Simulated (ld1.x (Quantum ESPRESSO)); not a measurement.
Building the PAW potential for Br (Z = 35) (LDA (PZ), scalar-relativistic).

```
Element                 : Br (Z = 35)
Generator               : ld1.x (Quantum ESPRESSO) 7.5
Type                    : PAW
Functional              : LDA (PZ)
Relativity              : scalar-relativistic
Frozen core             : [Ne] 3s2
Valence charge          : 23
Reference configuration : 3p6 3d10 4s2 4p4 (charge +1)
Partial waves           : 4s (bound): rcut 0.90, rcutus 1.15 bohr; 4s channel at -1.35 Ry: rcut 0.90, rcutus 1.15 bohr; 3p (bound): rcut 0.75, rcutus 0.85 bohr; 4p (bound): rcut 0.75, rcutus 0.85 bohr; 3d (bound): rcut 0.55, rcutus 0.60 bohr; 3d channel at -5.25 Ry: rcut 0.55, rcutus 0.60 bohr
Local potential         : all-electron potential smoothed inside 0.80 bohr (lloc = -1)
Core correction         : a·sin(br)/r model core, default radius (ld1.x builds one for every PAW set, though the input has nlcc=.false.)
Augmentation charge     : BESSEL, radius 0.55 bohr
```

All-electron outer shells of the reference configuration (LDA (PZ), scalar-relativistic, ld1.x):

```tsv
shell	level (eV)	outermost node (bohr)	outermost maximum (bohr)
3s	-248.42	0.23	0.48
3p	-184.43	0.21	0.48
3d	-78.20	–	0.43
4s	-30.59	0.67	1.39
4p	-17.64	0.70	1.62
```

Task: Does the generator finish with these settings?

Result: No. ld1.x (Quantum ESPRESSO) 7.5 stopped with "compute_chi: chi too large beyond r_c": the function χ = (ε − T − V_loc)φ does not vanish beyond the cutoff radius.

The run behind this lasted 0.09 s of wall time on one thread (processor not recorded).
